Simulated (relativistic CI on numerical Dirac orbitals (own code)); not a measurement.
Electric-dipole lines of Hs LXXXI

Calculated at this level of theory: Dirac-Coulomb-Breit CI, separate exchange-only KLI orbitals for each configuration, model QED, unscaled Slater integrals (own radial code, finite nucleus).

Configurations in the expansion (outside the closed core [Ne] 3s2): 3p⁶3d¹⁰, 3p⁶3d⁹4s, 3p⁶3d⁹4p, 3p⁶3d⁹4d, 3p⁵3d¹⁰4s, 3p⁶3d⁹4f, 3p⁶3d⁸4s², 3p⁵3d¹⁰4p, 3p⁶3d⁸4s4p, 3p⁶3d⁸4s4d, 3p⁵3d¹⁰4d, 3p⁶3d⁹5s, 3p⁶3d⁸4p², 3p⁵3d⁹4s², 3p⁵3d¹⁰4f, 3p⁶3d⁹5p. Levels of other configurations are missing.

```tsv
λ vac (Å)	Lower	Upper	A (s⁻¹)	E lower (eV)	E upper (eV)
2.0060	3p⁶3d¹⁰ ¹S0 [1]	3p⁵3d¹⁰4d ¹P°1 [69]	7.39e+14	0.00	6180.82
2.1266	3p⁶3d¹⁰ ¹S0 [1]	3p⁶3d⁹4f ¹P°1 [59]	2.16e+15	0.00	5830.20
2.2603	3p⁶3d¹⁰ ¹S0 [1]	3p⁶3d⁹4f ¹P°1 [47]	1.83e+15	0.00	5485.21
2.5858	3p⁶3d⁹4s ³D3 [2]	3p⁵3d⁹4s² ³F°4 [169]	5.84e+13	3717.10	8511.90
2.6007	3p⁶3d⁹4s ¹D2 [3]	3p⁶3d⁸4s4p ³P°2 [165]	1.08e+14	3720.80	8488.13
2.6028	3p⁶3d⁹4s ³D3 [2]	3p⁶3d⁸4s4p ³F°4 [162]	9.12e+13	3717.10	8480.67
2.6040	3p⁶3d⁹4s ³D3 [2]	3p⁶3d⁸4s4p ³D°3 [157]	8.18e+13	3717.10	8478.43
2.6314	3p⁶3d¹⁰ ¹S0 [1]	3p⁶3d⁹4p ¹P°1 [12]	1.49e+14	0.00	4711.75
4.0370	3p⁶3d⁹4s ³D3 [2]	3p⁶3d⁹5p ³P°2 [82]	4.02e+13	3717.10	6788.28
4.3177	3p⁶3d⁹4p ³F°3 [23]	3p⁵3d¹⁰4p ³D2 [121]	1.19e+14	5115.28	7986.79
4.3198	3p⁶3d⁹4s ³D2 [7]	3p⁵3d¹⁰4s ³P°1 [85]	1.48e+14	4120.50	6990.64
4.3208	3p⁶3d⁹4p ³F°2 [8]	3p⁵3d¹⁰4p ³D1 [92]	1.34e+14	4311.19	7180.68
6.2566	3p⁶3d⁹4p ³F°4 [11]	3p⁶3d⁹5s ³D3 [80]	4.95e+13	4711.46	6693.12
11.446	3p⁶3d⁹4p ³P°2 [4]	3p⁶3d⁹4d ³P1 [21]	2.98e+13	3910.87	4994.10
11.481	3p⁶3d⁹4p ³P°2 [4]	3p⁶3d⁹4d ³D2 [20]	1.46e+13	3910.87	4990.80
11.495	3p⁶3d⁹4p ³F°3 [5]	3p⁶3d⁹4d ³D2 [20]	1.16e+13	3912.18	4990.80
11.525	3p⁵3d¹⁰4p ³D2 [17]	3p⁵3d¹⁰4d ³F°3 [66]	1.36e+13	4953.15	6028.92
11.526	3p⁶3d⁹4p ³F°2 [8]	3p⁶3d⁹4d ³F2 [36]	1.05e+13	4311.19	5386.86
11.562	3p⁶3d⁹4p ³P°2 [4]	3p⁶3d⁹4d ³F3 [19]	9.04e+12	3910.87	4983.20
11.576	3p⁶3d⁹4p ³F°3 [5]	3p⁶3d⁹4d ³F3 [19]	1.16e+13	3912.18	4983.20
11.603	3p⁶3d⁹4p ³D°1 [9]	3p⁶3d⁹4d ³F2 [36]	1.02e+13	4318.35	5386.86
11.644	3p⁶3d⁹4p ³F°2 [8]	3p⁶3d⁹4d ³G3 [32]	2.02e+13	4311.19	5375.99
11.656	3p⁶3d⁹4p ³F°3 [5]	3p⁶3d⁹4d ³G4 [18]	2.01e+13	3912.18	4975.88
11.699	3p⁶3d⁹4s ¹D2 [3]	3p⁵3d¹⁰4s ¹P°1 [15]	1.73e+13	3720.80	4780.57
11.719	3p⁶3d⁹4p ³D°1 [9]	3p⁶3d⁹4d ³D1 [33]	1.67e+13	4318.35	5376.32
11.740	3p⁶3d⁹4s ³D3 [2]	3p⁵3d¹⁰4s ³P°2 [14]	1.15e+13	3717.10	4773.21
11.790	3p⁶3d⁹4p ³F°4 [11]	3p⁵3d¹⁰4p ³D3 [52]	7.47e+12	4711.46	5763.05
12.303	3p⁶3d⁸4s² ³F4 [96]	3p⁶3d⁸4s4p ³G°5 [164]	2.43e+13	7479.09	8486.87
12.357	3p⁶3d⁹4s ³D3 [2]	3p⁶3d⁹4p ³D°3 [13]	1.00e+13	3717.10	4720.47
12.377	3p⁶3d⁹4s ³D1 [6]	3p⁶3d⁹4p ³D°2 [25]	8.88e+12	4118.61	5120.36
12.400	3p⁶3d⁹4s ³D2 [7]	3p⁶3d⁹4p ³D°2 [25]	9.02e+12	4120.50	5120.36
12.402	3p⁶3d⁹4s ¹D2 [3]	3p⁶3d⁹4p ³D°3 [13]	7.81e+12	3720.80	4720.47
12.413	3p⁵3d¹⁰4s ³P°2 [14]	3p⁵3d¹⁰4p ³P2 [54]	1.04e+13	4773.21	5772.08
12.438	3p⁶3d⁹4s ³D1 [6]	3p⁶3d⁹4p ³P°1 [24]	1.48e+13	4118.61	5115.41
12.463	3p⁶3d⁹4s ³D2 [7]	3p⁶3d⁹4p ³F°3 [23]	1.75e+13	4120.50	5115.28
12.469	3p⁶3d⁹4s ³D3 [2]	3p⁶3d⁹4p ³F°4 [11]	1.74e+13	3717.10	4711.46
12.512	3p⁶3d⁹4s ¹D2 [3]	3p⁶3d⁹4p ¹P°1 [12]	1.02e+13	3720.80	4711.75
12.526	3p⁵3d¹⁰4s ³P°2 [14]	3p⁵3d¹⁰4p ³D3 [52]	1.67e+13	4773.21	5763.05
12.527	3p⁶3d⁹4s ¹D2 [3]	3p⁶3d⁹4p ¹D°2 [10]	1.13e+13	3720.80	4710.50
12.611	3p⁵3d¹⁰4s ¹P°1 [15]	3p⁵3d¹⁰4p ¹P1 [53]	1.65e+13	4780.57	5763.70
25.910	3p⁶3d⁹5s ³D3 [80]	3p⁶3d⁹5p ³F°4 [88]	5.21e+12	6693.12	7171.64
29.991	3p⁶3d⁹4p ³D°3 [13]	3p⁶3d⁹4d ³F4 [30]	1.22e+12	4720.47	5133.88
30.044	3p⁶3d⁹4d ³G4 [18]	3p⁶3d⁹4f ³H°5 [37]	1.09e+12	4975.88	5388.56
30.091	3p⁶3d⁹4p ³F°3 [23]	3p⁶3d⁹4d ³G4 [49]	1.62e+12	5115.28	5527.31
30.113	3p⁶3d⁹4p ³F°4 [11]	3p⁶3d⁹4d ³G5 [27]	1.60e+12	4711.46	5123.19
```

Terms are leading LS components. Brackets give the number of a level in order of energy, since labels repeat. The list gives strong lines, with weight on those to low levels, without lines whose two gauges differ by over a factor of 2.5, among the lowest 200 of 465 levels, so that lines to higher ones, which can be the strongest, are missing. Levels whose partners in the same complex of configurations lie outside the list can be far off, and so can their lines. Rates are taken at the computed energies, electric ones in the length gauge.

At this charge energies of transitions that change n are usually good to better than 1 %, and those within a shell (Δn = 0) to a few per cent.

(1) From the table, what is the radiative lifetime of 3p⁶3d⁹4p ¹P°1?

Answers

(1) The listed rates from this level add up to about 1.60e+14 s⁻¹, 100 % of its decay; with all channels τ = 6.27e-15 s.

LS names give the leading component of a level, which can be under half, so a name can repeat, a term be missing and a line seem to break the LS rules.

The run behind this took 1.5 s on one thread (processor not recorded).
